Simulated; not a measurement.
Excited configurations of neutral berkelium: one electron is placed in a higher orbital outside [Rn] 5f9 7s1. The ground configuration is [Rn] 5f9 7s2. Method: scalar-relativistic Kohn-Sham, LDA (Slater exchange, Perdew-Wang correlation), spin-polarised, spherical densities, point nucleus; open shells are filled with parallel spins first (spin-orbit coupling, left out, can overturn this in heavy ions); computed with a radial shooting solver on a logarithmic mesh with Libxc functionals. Excitation = E - E(ground); binding = E(ion) - E, where the ion is the core of charge +1; n* = 1/sqrt(2 binding) in atomic units, and the quantum defect is n - n*.

outer orbital  excitation (eV)  binding (eV)     n*  quantum defect  eigenvalue (eV)  <r> (bohr)
6d                       2.341         4.091  1.824           4.176           -1.296       3.740
6f                       5.481         0.952  3.781           2.219           -0.457       16.47
7p                       2.734         3.698  1.918           5.082           -1.955       5.635
7d                       4.925         1.508  3.004           3.996           -0.774       11.53

Estimate the row for 7f.

Answer. excitation (eV) 5.771; binding (eV) 0.661; n* 4.537; quantum defect 2.463; eigenvalue (eV) -0.384; <r> (bohr) 27.98. The Delta-SCF ionisation energy is 6.432 eV (NIST Atomic Spectra Database: 6.198 eV, measured). Self-interaction in the functional shifts the binding energies and quantum defects, so they are the method's values and not measured ones. Open shells are spherical and high-spin; term and fine-structure splittings are not resolved. Spin-orbit splitting is averaged out at the scalar-relativistic level.

Time and hardware: 7 timed runs behind this needed 0.4 to 0.46 s of wall time each (median 0.41 s), on one thread (processor not recorded).
